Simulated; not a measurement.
Q: These are the eigenvalues of the occupied orbitals of an atom or ion with whole-number occupations (eV). All-electron calculation, Dirac Kohn-Sham, PBE, spin-unpolarised, spherical densities, finite nucleus; Fermi nuclear charge, rms radius of each element as measured or else 0.836 A^(1/3) + 0.57 fm. Program: a radial shooting solver on a logarithmic mesh with Libxc functionals.

| orbital | eigenvalue |
|---|---|
| 1s1/2 | -115667.3 |
| 2s1/2 | -21621.16 |
| 2p1/2 | -20872.12 |
| 2p3/2 | -17045.32 |
| 3s1/2 | -5473.127 |
| 3p1/2 | -5127.405 |
| 3p3/2 | -4245.748 |
| 3d3/2 | -3689.745 |
| 3d5/2 | -3510.785 |
| 4s1/2 | -1409.705 |
| 4p1/2 | -1252.925 |
| 4p3/2 | -1023.114 |
| 4d3/2 | -771.1386 |
| 4d5/2 | -728.8520 |
| 4f5/2 | -397.7591 |
| 4f7/2 | -386.7461 |
| 5s1/2 | -328.9143 |
| 5p1/2 | -267.9791 |
| 5p3/2 | -213.7972 |
| 5d3/2 | -124.2632 |
| 5d5/2 | -116.2600 |
| 6s1/2 | -69.4105 |
| 6p1/2 | -51.8116 |
| 6p3/2 | -42.8205 |
| 5f5/2 | -25.1749 |

Which element is it, and in what charge state? The configuration may be excited.

A: Z = 92, uranium, charge +3: U3+ in [Hg] 5f(5/2: 4, 7/2: 0) 6p(1/2: 1, 3/2: 4). The list shows which subshells hold electrons but not how many an open one holds; the 1s level, -4250.7 hartree, gives Z - s = 92.2 by -(Z - s)^2/2, which with screening and relativity narrows Z to a few neighbours, and the depths of the outer levels then fix element, charge and occupations together.

Cost: the run behind this took 0.21 s of wall time on one thread (processor not recorded).
